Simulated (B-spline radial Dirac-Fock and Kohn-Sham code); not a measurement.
# Run log: Ra⁷⁺

ΔSCF core binding energies without Breit or QED terms, calculated with a radial finite-basis atomic code. Keys: rel is the Hamiltonian (dirac, or spin-free x2c and nr, where L3 and M5 stand for the whole 2p and 3d shells), method is hf or an exchange,correlation pair (spin-unpolarised, also for the hole states), nuc the nuclear model, radius_factor scales its radius, rmax is the box in bohr, h the logarithmic mesh step, order the B-spline order, points the quadrature points per cell, c_factor scales the speed of light, and damp, ndamp, maxit and tol steer the iteration. The run stops when the commutator error falls below 10·tol·max(1, Z/10), or the numerical noise floor, and the energy has settled to about 1e-8 Ha; the virial ratio is −V/T.

Input (task.json):

```json
{"items": [{"Z": 88, "q": 7, "cfg": [[1, 0, 2], [2, 0, 2], [2, 1, 6], [3, 0, 2], [3, 1, 6], [3, 2, 10], [4, 0, 2], [4, 1, 6], [4, 2, 10], [4, 3, 14], [5, 0, 2], [5, 1, 6], [5, 2, 10], [6, 0, 2], [6, 1, 1]], "A": 226, "rrms": 5.7211, "do": "settings", "holes": ["K", "L3", "M5"],
  "settings": [{"rel": "dirac", "method": "lda,", "nuc": "gauss", "radius_factor": 1.0, "rmax": 45.0, "h": 0.3, "order": 8, "points": 10, "c_factor": 1.0, "maxit": 60, "damp": 0.0, "ndamp": 3, "tol": 1e-08}]}]}
```

Command: `python xray2_run.py task.json out`

Ground-state iterations:

```
iter   energy (Ha)        error
   1   -24994.89939935  2.71e+00
   2   -25003.10104380  5.78e-01
   3   -25004.01950617  3.87e-01
   4   -25004.42803489  4.36e-01
   5   -25004.55552327  4.31e-01
   6   -25006.02748505  5.35e-03
   7   -25006.02762601  1.88e-03
   8   -25006.02765425  1.04e-04
   9   -25006.02765435  1.22e-06
  10   -25006.02765435  5.29e-08
```

The ground state converged in 10 iterations, with total energy -25006.02765 Ha, virial ratio 1.83572 and highest orbital energy -81.87 eV. ΔSCF binding energies: K (1s) 104623.0 eV, L3 (2p3/2) 15528.6 eV, M5 (3d5/2) 3177.7 eV.
